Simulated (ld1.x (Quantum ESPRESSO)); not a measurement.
## Building the RRKJ potential for oxygen (O) (BLYP, scalar-relativistic).

O (Z = 8), norm-conserving RRKJ (Kleinman–Bylander form), made with ld1.x (Quantum ESPRESSO) 7.5 (BLYP, scalar-relativistic). Core [He], reference 2s1 2p5. Waves: 2s (bound): rc 0.55 bohr; 2p (bound): rc 1.70 bohr; 3d channel at -0.05 Ry: rc 1.70 bohr. Local part: the d channel. Core correction: none.

All-electron outer shells of the reference configuration (BLYP, scalar-relativistic, ld1.x):

```tsv
shell	level (eV)	outermost node (bohr)	outermost maximum (bohr)
1s	-516.11	–	0.13
2s	-24.28	0.28	0.87
2p	-9.43	–	0.82
```

Q: Is a potential produced?

A: No. ld1.x (Quantum ESPRESSO) 7.5 stopped with "compute_chi: n is too large": the Bessel-function wave could not be built (negative determinant in compute_phi), and the routine for χ then failed on it.

Run time: the run behind this lasted 0.06 s of wall time on one thread (processor not recorded).
